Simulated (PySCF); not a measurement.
**Property card for `C=COC(=C)C=C`**

C₆H₈O.
SMILES with atom numbers: `[CH2:1]=[CH:2][O:3][C:4](=[CH2:5])[CH:6]=[CH2:7]` (hydrogens: H8, H9 on C1; H10 on C2; H11, H12 on C5; H13 on C6; H14, H15 on C7)

Among its groups: C=C double bond and ether.

From PBE0-D3(BJ)/def2-SVP geometry optimisation, gas phase (PySCF):

```yaml
Point_group: C1
Rotational_constants_A_B_C: 4.999, 1.792, 1.348 GHz
```

**CAM-B3LYP/def2-SVPD ground state and vertical TDDFT (core frozen in the response) (PySCF)**

```yaml
Dipole_moment: 0.70 D
HOMO_energy: -7.85 eV
LUMO_energy: 0.13 eV
HOMO–LUMO_gap: 7.98 eV
Lowest_singlet_excitation: 5.50 eV (225 nm, f = 0.305)
Strongest_line_among_the_6_lowest_singlet_transitions: S2 at 6.18 eV (201 nm, f = 0.380)
Static_isotropic_polarisability: 83.8 au
Electronic_spatial_extent_⟨r²⟩_about_the_centre_of_nuclear_charge: 893 bohr²
```

Monoisotopic mass (most abundant isotopes): 96.0575 u.

The largest Löwdin shares of the HOMO are 0.28 on C5, 0.16 on C4, 0.14 on O3 and 0.10 on C7. In wavenumbers S1 is 44400 cm⁻¹ (1 eV = 8065.54 cm⁻¹). The polarisability is 12.41 Å³ as a volume (1 au = 0.148185 Å³), or 1.61 au for each of the 52 electrons.

The values belong to the conformer `[CH2:1]=[CH:2][O:3][C:4](=[CH2:5])[CH:6]=[CH2:7]`: C1–C2–O3–C4 -149°, C2–O3–C4–C5 21°, O3–C4–C6–C7 2°.

Wall-clock times with 15 atoms in the input: TDDFT CAM-B3LYP/def2-SVPD, 36 s; PBE0-D3(BJ)/def2-SVP geometry optimisation, 70 s. They ran on one thread of Intel Xeon Platinum 8488C. The times give a sense of scale, and aren't a controlled comparison. The hosts were shared with other jobs.
